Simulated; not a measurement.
CH₆BClSi₂, SMILES `ClC1B[SiH2][SiH2]1`, relaxed with RKS PBE-D4/def2-SVP from a rough embedded geometry. The force threshold is 0.03 eV/Å; the program also tests the step.

The species carries charge 0 and has multiplicity 1.

Start:

```xyz
11

Cl   -1.789   -0.843    1.592
C    -0.401   -0.920    0.582
B    -0.854   -0.634   -0.932
Si    0.347    0.869   -1.086
Si    0.816    0.440    1.001
H     0.084   -1.927    0.678
H    -1.571   -1.209   -1.740
H     1.455    0.699   -1.988
H    -0.485    2.163   -1.207
H     2.156   -0.055    1.147
H     0.241    1.418    1.953
```

```csv
step,energy (eV),largest force (eV/Å),largest move (Å)
1,-30060.3116,2.464,0.000
2,-30061.1179,1.076,0.200
3,-30061.2991,0.433,0.167
4,-30061.3117,0.214,0.049
5,-30061.3178,0.051,0.035
6,-30061.3278,0.255,0.097
7,-30061.3563,0.573,0.191
8,-30061.4019,0.814,0.197
9,-30061.4682,0.874,0.194
10,-30061.5540,0.430,0.200
11,-30061.5950,0.672,0.195
12,-30061.6455,0.464,0.192
13,-30061.6481,0.394,0.200
14,-30061.6873,0.313,0.104
15,-30061.7077,0.173,0.050
16,-30061.7270,0.304,0.119
17,-30061.7409,0.409,0.153
18,-30061.7565,0.240,0.123
19,-30061.7644,0.191,0.073
20,-30061.7699,0.074,0.070
21,-30061.7724,0.077,0.064
22,-30061.7734,0.057,0.044
23,-30061.7738,0.032,0.015
24,-30061.7739,0.022,0.004
```

End:

```xyz
11

Cl   -1.465   -2.045    1.632
C    -0.355   -1.270    0.469
B    -0.878   -0.386   -0.669
Si    0.447    0.838   -1.463
Si    0.431    0.524    0.915
H     0.545   -1.902    0.342
H    -1.989    0.108   -0.560
H     1.827    0.444   -1.907
H    -0.012    2.137   -2.048
H     1.819    0.225    1.398
H    -0.370    1.327    1.890
```

Hardware: 4 threads of a server CPU on a shared host. Wall time 46 s, peak host memory 0.17 GiB.

Hardware for the timed run behind this: 4 threads of Arm Neoverse V1. The machine was shared, and the program was a development build.
